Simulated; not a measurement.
Results of a calculation; reference values are marked as such.
Minus the highest occupied eigenvalue as an estimate of the ionisation energy, Dy40+ to Dy59+. The LB94 potential has the -1/r tail that LDA and GGA lack but no energy functional. Level of theory: Dirac Kohn-Sham, LB94 model potential, spin-unpolarised, spherical densities, finite nucleus; open shells fill j = l - 1/2 first; Fermi nuclear charge, rms radius 5.2218 fm (a radial shooting solver on a logarithmic mesh with Libxc functionals).

species  configuration   HOMO  -e(HOMO) (eV)  <r> (bohr)  IE, NIST (eV)    kind
Dy40+         [Ar] 3d8  3d5/2         3086.6       0.203           3098  theory
Dy41+         [Ar] 3d7  3d5/2         3199.1       0.202           3217  theory
Dy42+         [Ar] 3d6  3d5/2         3313.1       0.200           3331  theory
Dy43+         [Ar] 3d5  3d5/2         3428.6       0.198           3445  theory
Dy44+         [Ar] 3d4  3d3/2         3590.2       0.193           3607  theory
Dy45+         [Ar] 3d3  3d3/2         3710.6       0.191           3725  theory
Dy46+         [Ar] 3d2  3d3/2         3832.4       0.189           3852  theory
Dy47+         [Ar] 3d1  3d3/2         3955.7       0.187           3970  theory
Dy48+             [Ar]  3p3/2         4298.2       0.216           4303  theory
Dy49+     [Ne] 3s2 3p5  3p3/2         4407.0       0.215           4407  theory
Dy50+     [Ne] 3s2 3p4  3p3/2         4516.5       0.214           4523  theory
Dy51+     [Ne] 3s2 3p3  3p3/2         4627.0       0.212           4629  theory
Dy52+     [Ne] 3s2 3p2  3p1/2         4955.2       0.201           4945  theory
Dy53+     [Ne] 3s2 3p1  3p1/2         5072.6       0.199           5066  theory
Dy54+         [Ne] 3s2  3s1/2         5318.5       0.211           5296  theory
Dy55+         [Ne] 3s1  3s1/2         5430.3       0.210           5412  theory
Dy56+             [Ne]  2p3/2        12050.2      0.0797          12081  theory
Dy57+     [He] 2s2 2p5  2p3/2        12346.2      0.0791          12370  theory
Dy58+     [He] 2s2 2p4  2p3/2        12644.5      0.0786          12690  theory
Dy59+     [He] 2s2 2p3  2p3/2        12944.8      0.0780          12986  theory

Reference values: NIST Atomic Spectra Database (exp. = measured, semi-emp. = semi-empirical, theory = theoretical value adopted there). Spin polarisation and multiplet splitting are left out.

Beside tabulated values, note that spin-unpolarised runs miss the spin-polarisation part of the exchange energy of open shells.

Timing: 20 timed runs behind this took 0.02 to 0.05 s of wall time each (median 0.04 s), on one thread (processor not recorded).
